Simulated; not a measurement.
Effect of the nuclear size on neutral meitnerium, [Rn] 5f14 6d7 7s2. All-electron calculation, Dirac Kohn-Sham, PBE, spin-unpolarised, spherical densities, finite nucleus; open shells fill j = l - 1/2 first; Fermi nuclear charge, rms radius 6.02 fm. Program: a radial shooting solver on a logarithmic mesh with Libxc functionals. The rms radius is varied about that value; shifts are against it.

| rms radius (fm) | total energy shift (eV) | density at nucleus (e/bohr^3) | 1s1/2 shift (meV) | 2s1/2 shift (meV) | 6s1/2 shift (meV) | 6p1/2 shift (meV) | 7s1/2 shift (meV) | 6d5/2 shift (meV) | 7p1/2 (empty) shift (meV) |
|---|---|---|---|---|---|---|---|---|---|
| 4.918 | -680 | 3.184e+07 | -246000 | -50500 | -229 | -22.5 | -21.2 | 9.42 | 1.67 |
| 5.7246 | -184 | 2.793e+07 | -66500 | -13700 | -61.9 | -6.13 | -5.73 | 2.55 | 0.451 |
| 6.0196 | 0 | 2.675e+07 | 0.000 | 0.000 | 0.000 | 0.000 | 0.000 | 0.000 | 0.000 |
| 6.3146 | 185 | 2.566e+07 | 67000 | 13800 | 62.2 | 6.19 | 5.77 | -2.57 | -0.453 |
| 7.2356 | 772 | 2.281e+07 | 279000 | 57200 | 259 | 25.9 | 24.0 | -10.7 | -1.88 |

Slopes of the eigenvalues against <r^2> in GHz/fm^2, as finite differences over the two radii next to the reference (eigenvalue slopes, not the field-shift constants of lines): 1s1/2 4550000, 2s1/2 933000, 6s1/2 4220, 6p1/2 419, 7s1/2 392, 6d5/2 -174, 7p1/2 (empty) -30.8.

Run times: 5 timed runs behind this took 0.24 s of wall time each, on one thread (processor not recorded).
